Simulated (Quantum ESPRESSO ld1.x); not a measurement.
Values are calculated unless marked as measured or tabulated.
Input (ld1.x (Quantum ESPRESSO 7.5)):

```
 &input
    zed=98.0,
    iswitch=1,
    rel=0,
    lsd=1,
    dft='PZ',
    config='[Rn] 5f5 5f5',
    verbosity='high',
    prefix='ld1',
    max_out_wfc=37,
    file_charge='ld1.rho',
 /
```

It prints (banner and zero overlaps left out):

```
     Program LD1 v.7.5 starts

     --------------------------- All-electron run ----------------------------

     atomic number is 98.00
     dft =PZ   lsd =1 sic =0 latt =0  beta=0.20 tr2=1.0E-14
     Exchange-correlation= PZ
                           (   1   1   0   0   0   0   0)
     mesh =2025 r(mesh) = 100.18641 a.u. xmin = -7.00 dx = 0.00800
     1 Ry =  13.60569312 eV

     n l     nl                  e(Ry)          e(Ha)          e(eV)
     1 0     1S 1( 1.00)   -8415.137088446   -4207.568544223-114493.7728133
     2 0     2S 1( 1.00)   -1479.101815054    -739.550907527 -20124.2053933
     2 1     2P 1( 3.00)   -1434.522978867    -717.261489433 -19517.6794283
     3 0     3S 1( 1.00)    -380.916780395    -190.458390197  -5182.6368194
     3 1     3P 1( 3.00)    -358.724185846    -179.362092923  -4880.6911884
     4 0     4S 1( 1.00)     -99.594138199     -49.797069100  -1355.0472812
     4 1     4P 1( 3.00)     -89.110498353     -44.555249176  -1212.4100946
     3 2     3D 1( 5.00)    -317.122708397    -158.561354198  -4314.6742528
     5 0     5S 1( 1.00)     -22.279539767     -11.139769884   -303.1285810
     5 1     5P 1( 3.00)     -18.049095307      -9.024547653   -245.5704519
     4 2     4D 1( 5.00)     -69.459097799     -34.729548900   -945.0391693
     6 0     6S 1( 1.00)      -3.736593295      -1.868296647    -50.8389417
     5 2     5D 1( 5.00)     -10.555992708      -5.277996354   -143.6215974
     4 3     4F 1( 7.00)     -42.015187789     -21.007593894   -571.6457516
     6 1     6P 1( 3.00)      -2.590245658      -1.295122829    -35.2420875
     5 3     5F 1( 5.00)      -1.842360665      -0.921180332    -25.0665938
     5 3     5F 2( 5.00)      -1.842360665      -0.921180332    -25.0665938
     1 0     1S 2( 1.00)   -8415.137088446   -4207.568544223-114493.7728133
     2 0     2S 2( 1.00)   -1479.101815054    -739.550907527 -20124.2053933
     2 1     2P 2( 3.00)   -1434.522978867    -717.261489433 -19517.6794283
     3 0     3S 2( 1.00)    -380.916780395    -190.458390197  -5182.6368194
     3 1     3P 2( 3.00)    -358.724185846    -179.362092923  -4880.6911884
     4 0     4S 2( 1.00)     -99.594138199     -49.797069100  -1355.0472812
     4 1     4P 2( 3.00)     -89.110498353     -44.555249176  -1212.4100946
     3 2     3D 2( 5.00)    -317.122708397    -158.561354198  -4314.6742528
     5 0     5S 2( 1.00)     -22.279539767     -11.139769884   -303.1285810
     5 1     5P 2( 3.00)     -18.049095307      -9.024547653   -245.5704519
     4 2     4D 2( 5.00)     -69.459097799     -34.729548900   -945.0391693
     6 0     6S 2( 1.00)      -3.736593295      -1.868296647    -50.8389417
     5 2     5D 2( 5.00)     -10.555992708      -5.277996354   -143.6215974
     4 3     4F 2( 7.00)     -42.015187789     -21.007593894   -571.6457516
     6 1     6P 2( 3.00)      -2.590245658      -1.295122829    -35.2420875

     final scf error:  6.1E-15 reached in  29 iterations

     Etot =  -59621.307554 Ry,  -29810.653777 Ha, -811189.214175 eV
     Total magnetization:    0.00 Bohr mag.

     Ekin =   59605.906855 Ry,   29802.953427 Ha,  810979.676981 eV
     Encl = -141416.389179 Ry,  -70708.194589 Ha,-1924067.993725 eV
     Eh   =   23133.381835 Ry,   11566.690918 Ha,  314745.694148 eV
     Exc  =    -944.207066 Ry,    -472.103533 Ha,  -12846.591578 eV

     normalization and overlap integrals

     s(1S/1S) =  1.000000  <r> =   0.0154  <r2> =    0.0003  r(max) =   0.0103
     s(2S/2S) =  1.000000  <r> =   0.0644  <r2> =    0.0049  r(max) =   0.0552
     s(2P/2P) =  1.000000  <r> =   0.0543  <r2> =    0.0036  r(max) =   0.0427
     s(3S/3S) =  1.000000  <r> =   0.1596  <r2> =    0.0290  r(max) =   0.1488
     s(3P/3P) =  1.000000  <r> =   0.1511  <r2> =    0.0264  r(max) =   0.1396
     s(4S/4S) =  1.000000  <r> =   0.3369  <r2> =    0.1275  r(max) =   0.3234
     s(4P/4P) =  1.000000  <r> =   0.3352  <r2> =    0.1271  r(max) =   0.3182
     s(3D/3D) =  1.000000  <r> =   0.1305  <r2> =    0.0198  r(max) =   0.1081
     s(5S/5S) =  1.000000  <r> =   0.6830  <r2> =    0.5208  r(max) =   0.6486
     s(5P/5P) =  1.000000  <r> =   0.7081  <r2> =    0.5623  r(max) =   0.6697
     s(4D/4D) =  1.000000  <r> =   0.3289  <r2> =    0.1240  r(max) =   0.3058
     s(6S/6S) =  1.000000  <r> =   1.5573  <r2> =    2.7105  r(max) =   1.4092
     s(5D/5D) =  1.000000  <r> =   0.7760  <r2> =    0.6833  r(max) =   0.7082
     s(4F/4F) =  1.000000  <r> =   0.3111  <r2> =    0.1122  r(max) =   0.2544
     s(6P/6P) =  1.000000  <r> =   1.7576  <r2> =    3.4760  r(max) =   1.5388
     s(5F/5F) =  1.000000  <r> =   1.0825  <r2> =    1.4206  r(max) =   0.8378   [2 such lines]
     s(1S/1S) =  1.000000  <r> =   0.0154  <r2> =    0.0003  r(max) =   0.0103
     s(2S/2S) =  1.000000  <r> =   0.0644  <r2> =    0.0049  r(max) =   0.0552
     s(2P/2P) =  1.000000  <r> =   0.0543  <r2> =    0.0036  r(max) =   0.0427
     s(3S/3S) =  1.000000  <r> =   0.1596  <r2> =    0.0290  r(max) =   0.1488
     s(3P/3P) =  1.000000  <r> =   0.1511  <r2> =    0.0264  r(max) =   0.1396
     s(4S/4S) =  1.000000  <r> =   0.3369  <r2> =    0.1275  r(max) =   0.3234
     s(4P/4P) =  1.000000  <r> =   0.3352  <r2> =    0.1271  r(max) =   0.3182
     s(3D/3D) =  1.000000  <r> =   0.1305  <r2> =    0.0198  r(max) =   0.1081
     s(5S/5S) =  1.000000  <r> =   0.6830  <r2> =    0.5208  r(max) =   0.6486
     s(5P/5P) =  1.000000  <r> =   0.7081  <r2> =    0.5623  r(max) =   0.6697
     s(4D/4D) =  1.000000  <r> =   0.3289  <r2> =    0.1240  r(max) =   0.3058
     s(6S/6S) =  1.000000  <r> =   1.5573  <r2> =    2.7105  r(max) =   1.4092
     s(5D/5D) =  1.000000  <r> =   0.7760  <r2> =    0.6833  r(max) =   0.7082
     s(4F/4F) =  1.000000  <r> =   0.3111  <r2> =    0.1122  r(max) =   0.2544
     s(6P/6P) =  1.000000  <r> =   1.7576  <r2> =    3.4760  r(max) =   1.5388

     ------------------------ End of All-electron run ------------------------
```

Run on one thread of a shared host, so times are rough (Intel(R) Xeon(R) Processor @ 2.60GHz): 0.49 s of CPU time, 1.9 s wall, 29 iterations on 2025 mesh points.
